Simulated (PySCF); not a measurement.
An unknown gives this computed stick spectrum. Method used: TDDFT CAM-B3LYP/def2-SVPD, vertical, gas phase, core orbitals frozen in the response in PySCF. Geometries: PBE0-D3(BJ)/def2-SVP, one conformer each.

| state | E (eV) | f | main configurations (H = HOMO, L = LUMO) |
| --- | --- | --- | --- |
| S1 | 6.59 | 0.0040 | H-1→L (94%) |
| S2 | 7.15 | 0.452 | H→L (96%) |
| S3 | 7.43 | 0.073 | H→L+1 (70%), H→L+3 (16%), H→L+2 (8%) |
| S4 | 7.82 | 0.020 | H-2→L (92%) |
| S5 | 7.98 | 0.010 | H→L+2 (49%), H-3→L+1 (19%), H→L+1 (15%) |
| S6 | 8.14 | 0.051 | H-2→L+1 (53%), H-3→L (27%), H-1→L+1 (9%) |
| S7 | 8.16 | 0.0012 | H→L+3 (46%), H→L+2 (24%), H→L+5 (16%) |
| S8 | 8.21 | 0.011 | H-1→L+1 (75%) |
| S9 | 8.27 | 0.035 | H-3→L (62%), H-2→L+1 (31%) |
| S10 | 8.67 | 0.016 | H-3→L+1 (60%) |

Triplets computed (Tamm–Dancoff): 4.23, 6.02, 7.29, 7.65 eV.

**Question.** Which candidate is it? All have the formula C5H12Si.
A. `C[SiH]1CCCC1`
B. `C=CCCC[SiH3]`
C. `C=C[Si](C)(C)C`
D. `CC(C)[C@H]1C[SiH2]1`

**Answer.** C. Its S1 lies at 6.59 eV; the nearest of the others has S1 at 6.28 eV. S1 is HOMO-1→LUMO (94%). Löwdin shares by element: HOMO carbon 80% or more (atoms not listed hold the other 20%); LUMO carbon 66% or more, silicon 6%, hydrogen 6% or more (atoms not listed hold the other 22%). At the same level the other candidates give, for their lowest levels:
- `CC(C)[C@H]1C[SiH2]1`: 6.28 eV (f 0.187); 6.35 eV (f 0.024); 6.80 eV (f 0.014); 6.91 eV (f 0.037); 7.12 eV (f 0.002); T1 4.93 eV; HOMO -7.95, LUMO 1.15 eV
- `C[SiH]1CCCC1`: 7.64 eV (f 0.016); 7.94 eV (f 0.011); 8.01 eV (f 0.005); 8.24 eV (f 0.051); 8.28 eV (f 0.059); T1 7.42 eV; HOMO -9.19, LUMO 1.32 eV
- `C=CCCC[SiH3]`: 7.30 eV (f 0.040); 7.37 eV (f 0.527); 7.77 eV (f 0.006); 7.82 eV (f 0.031); 8.06 eV (f 0.002); T1 4.36 eV; HOMO -8.76, LUMO 1.18 eV

Time and hardware: 4 timed runs behind this (TDDFT CAM-B3LYP/def2-SVPD; inputs of 18 atoms) took 89 s to 3.9 min of wall time each, on one thread of various Intel Xeon processors. The hosts were shared, so the times are rough.
